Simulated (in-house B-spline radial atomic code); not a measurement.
Radial electron density of Db+, [Rn] 5f14 (6d3/2)2 7s2. Computed with an all-electron radial atomic-structure program (B-spline basis): Dirac-Hartree-Fock, average of the jj configuration, Fermi nucleus of rms radius 5.95995 fm.

Columns: r (bohr), 4πr²n(r) (electrons per bohr), bar.

```
 0.00019    5.773 #
 0.00024      8.1 ##
0.000303    11.19 ##
0.000383    15.29 ###
0.000483    20.59 ####
0.000609    27.44 ######
0.000768    36.19 ########
 0.00097    47.24 ##########
 0.00122    60.59 #############
 0.00154    76.81 ################
 0.00195    95.82 ####################
 0.00246    116.4 ########################
  0.0031    137.3 #############################
 0.00391    156.5 #################################
 0.00494    171.3 ####################################
 0.00623    178.4 #####################################
 0.00786    176.4 #####################################
 0.00991    166.9 ###################################
  0.0125    155.9 #################################
  0.0158    152.8 ################################
  0.0199      165 ###################################
  0.0251    189.1 ########################################
  0.0317    208.3 ############################################
    0.04      204 ###########################################
  0.0505    181.4 ######################################
  0.0637    172.8 ####################################
  0.0803      195 #########################################
   0.101      210 ############################################
   0.128    177.9 #####################################
   0.161      142 ##############################
   0.204    152.5 ################################
   0.257    156.3 #################################
   0.324    108.1 #######################
   0.409    65.45 ##############
   0.516    60.78 #############
   0.651    56.19 ############
   0.821    39.94 ########
    1.04    25.07 #####
    1.31    14.83 ###
    1.65    7.648 ##
    2.08    3.694 #
    2.63    1.955 
    3.31    1.041 
    4.18   0.4165 
    5.27   0.1056 
    6.66  0.01425 
     8.4 0.000904 
    10.6 2.16e-05
```

On this grid the curve has 4 maxima, near 0.00623, 0.0317, 0.101, 0.257 bohr.

The 6d3/2 radial function P(r) = rR(r), positive near the nucleus, with its small component Q(r) (sign convention: Q ≈ (P' + κP/r)/2c):

| r (bohr) | P | Q |
| --- | --- | --- |
| 0.00391 | 0.0008884 | 0.002076 |
| 0.00623 | 0.002539 | 0.004451 |
| 0.00991 | 0.007251 | 0.00898 |
| 0.0158 | 0.02013 | 0.01653 |
| 0.0251 | 0.05072 | 0.02594 |
| 0.04 | 0.1076 | 0.03102 |
| 0.0637 | 0.1618 | 0.02054 |
| 0.101 | 0.1011 | -0.005249 |
| 0.161 | -0.1346 | -0.01772 |
| 0.257 | -0.1845 | 0.001437 |
| 0.409 | 0.2161 | 0.01165 |
| 0.651 | 0.2521 | -0.002045 |
| 1.04 | -0.3758 | -0.00744 |
| 1.65 | -0.7415 | -0.003564 |
| 2.63 | -0.5605 | -0.0005306 |
| 4.18 | -0.2136 | 0.0001747 |
| 6.66 | -0.03171 | 6.009e-05 |
| 10.6 | -0.001043 | 2.72e-06 |

Time and hardware: the calculation behind this needed 1.9 s (wall time) on one thread (processor not recorded).
